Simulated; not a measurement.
A set of 12 reactions (ligand exchange), with CCSD(T)/CBS values in kJ/mol:

```
                                                                reaction      ΔE
                   `N=[C](O)[AlH2]` + `CCNC` → `CC[N](C)[AlH2]` + `N=CO`   -96.4
        `C[N]([GeH3])BF` + `N[SiH](O)O` → `O[SiH](O)[NH][GeH3]` + `CNBF`    -7.9
                                          `BC(C)Br` + HI → `BI` + `CCBr`   -50.5
                                       `C=NBC` + `CCS` → `CBSCC` + `C=N`     7.2
`[SiH3]/C=C\S` + `[SiH3][NH][GeH3]` → `[SiH3][N]([SiH3])[GeH3]` + `C=CS`   -59.2
               `N=[C](O)[AlH][F]` + `N=C=O` → `O=C=[N][AlH][F]` + `N=CO`  -163.6
                         `F[SiH](F)[SiH3]` + `BN` → `BN[SiH](F)F` + SiH₄   -79.9
                       `CN([SiH3])CF` + `CC=N` → `C/C=N\[SiH3]` + `CNCF`    11.4
                                  `FBSCF` + `C[SeH]` → `C[Se]BF` + `FCS`     1.0
    `[NH2][Sn][O][SiH3]` + `C=C(F)S` → `C=C(F)S[SiH3]` + `[NH2][Sn][OH]`    50.7
             `B/C=C(/B)CF` + `CN[SiH2]Cl` → `BN(C)[SiH2]Cl` + `B/C=C/CF`  -110.9
            `[AlH2][SiH2][SiH3]` + `BN` → `B[NH][AlH2]` + `[SiH3][SiH3]`   -70.3
```

Isolated molecules relaxed with PBE0-D4/def2-TZVP; ΔE leaves out vibrations. CBS: MP2 limit from def2 TZ/QZ plus the TZ coupled-cluster correction, frozen cores. This one scheme is used for every species. Double bonds are as drawn, so ΔE can hold a change between cis and trans. Functionals use def2-TZVPP. B3LYP here is the variant with VWN-RPA as its local correlation; programs differ in this. def2 core potentials past Kr. For Br, Ge, I, Se, Sn outer-core shells are correlated without core-valence functions, which leaves a few kJ/mol of doubt a bond. Scalar relativity is left out up to krypton. Each species was taken in one conformer, which may not be the lowest. Close contacts that the SMILES don't draw, and that count in the energies: Br···B 2.28 Å in `BC(C)Br`; F···B 1.81 Å in `B/C=C(/B)CF`.

Task: Give the mean, mean absolute and largest difference (level minus CCSD(T)/CBS, kJ/mol) for: r2SCAN-D4, PBE0-D4, ωB97X-V, ωB97M-V, B2PLYP, r2SCAN, PBE0, B3LYP, HF/def2-TZVPP, MP2/def2-TZVPP, CCSD/def2-TZVPP, CCSD(T)/def2-TZVPP, HF/CBS(def2), MP2/CBS(def2). (Estimate.)

Result: Computed: 
| level | mean | mean absolute | largest |
| --- | --- | --- | --- |
| r2SCAN-D4 | 2.8 | 5.5 | 10.3 |
| PBE0-D4 | 4.2 | 7.2 | 16.7 |
| ωB97X-V | 1.6 | 2.6 | 5.5 |
| ωB97M-V | 1.3 | 3.0 | 6.4 |
| B2PLYP | 0.3 | 3.2 | 9.2 |
| r2SCAN | 2.9 | 5.5 | 10.9 |
| PBE0 | 4.4 | 7.8 | 16.7 |
| B3LYP | 2.4 | 5.2 | 17.5 |
| HF/def2-TZVPP | -6.8 | 12.8 | -28.4 |
| MP2/def2-TZVPP | -2.5 | 3.1 | -8.7 |
| CCSD/def2-TZVPP | -0.9 | 2.6 | 5.9 |
| CCSD(T)/def2-TZVPP | 0.1 | 1.3 | 2.7 |
| HF/CBS(def2) | -7.0 | 13.5 | -29.0 |
| MP2/CBS(def2) | -2.6 | 2.9 | -8.0 |

The largest T1 diagnostic in the set is 0.018, for `N=C=O` (customary mark 0.02).

CCSD(T)/CBS is a level of theory with its own doubt, and the functionals carry their triple-zeta basis error, so these figures describe this set and don't rank the functionals.

Wall times of runs on species here (2 to 15 atoms): PBE0-D4/def2-TZVPP single point (46 runs), 0.35 to 5 s each on 2 to 4 threads, plus one NVIDIA H100 GPU for one of the runs; r2SCAN-D4/def2-TZVPP single point (46 runs), 0.8 to 8 s each on 2 to 4 threads, plus one NVIDIA H100 GPU for one of the runs; wB97X-V/def2-TZVPP single point (46 runs), 0.9 to 12 s each on 2 to 4 threads, plus one NVIDIA H100 GPU for one of the runs; wB97M-V/def2-TZVPP single point (46 runs), 1.2 to 18 s each on 2 to 4 threads, plus one NVIDIA H100 GPU for one of the runs; CCSD(T)/def2-TZVPP single point (46 runs), 0.8 s to 8.3 min each on 2 to 4 threads, plus one NVIDIA H100 GPU for 4 of the runs; PBE0-D4/def2-TZVP vibrational analysis (39 runs), 3.6 s to 4 min each on 2 to 4 threads. They ran on various AMD EPYC, Arm Neoverse and Intel Xeon processors (where recorded). Some hosts and some GPUs were shared, and the program was a development build.
